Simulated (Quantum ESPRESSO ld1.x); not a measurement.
All-electron atom: Fr63+ in [Ar] 3d6 (the NIST ground configuration). All-electron calculation, non-relativistic Kohn-Sham, LDA (Slater exchange, VWN5 correlation), spin-unpolarised, spherical densities, point nucleus; relativity is left out, which matters for an element this heavy. Program: ld1.x of Quantum ESPRESSO 7.5.

Normalised radial functions P(r) = r R(r), r in bohr:

r              1s
0.0005769  0.8843
0.0006452  0.9833
0.0007159  1.0844
0.0008008  1.2039
0.0008957  1.3356
0.0009939  1.4693
0.001112   1.6267
0.001233   1.7860
0.00138    1.9724
0.001543   2.1750
0.001712   2.3782
0.001915   2.6135
0.002142   2.8661
0.002377   3.1160
0.002659   3.4009
0.002974   3.7012
0.0033     3.9922
0.003691   4.3161
0.004095   4.6238
0.004581   4.9583
0.005124   5.2905
0.005685   5.5911
0.006359   5.8985
0.007112   6.1799
0.007892   6.4089
0.008827   6.6101
0.009873   6.7526
0.01096    6.8222
0.01225    6.8194
0.0136     6.7366
0.01521    6.5548
0.01701    6.2741
0.01888    5.9264
0.02111    5.4650
0.02361    4.9265
0.0262     4.3739
0.02931    3.7448
0.03252    3.1524
0.03637    2.5322
0.04068    1.9565
0.04514    1.4814
0.05049    1.0481
0.05648    0.7027
0.06267    0.4596
0.07009    0.2729
0.0784     0.1504
0.08699    0.0804
0.0973     0.0374
0.108      0.0168
0.1208     0.0064
0.1351     0.0021
0.1499     0.0007
0.1676     0.0002
0.1875     0.0000
0.2081     0.0000
0.2327     0.0000
0.2603     0.0000
0.2888     0.0000
0.3231     0.0000
0.3585     0.0000
0.401      0.0000
0.4485     0.0000
0.4976     0.0000
0.5566     0.0000

1s: eigenvalue -93666 eV, 0 radial nodes, <r> = 0.0174 bohr, 90 % of the charge inside 0.0309 bohr.

Time and hardware: the calculation behind this took 1.1 s of wall time on one thread (processor not recorded).
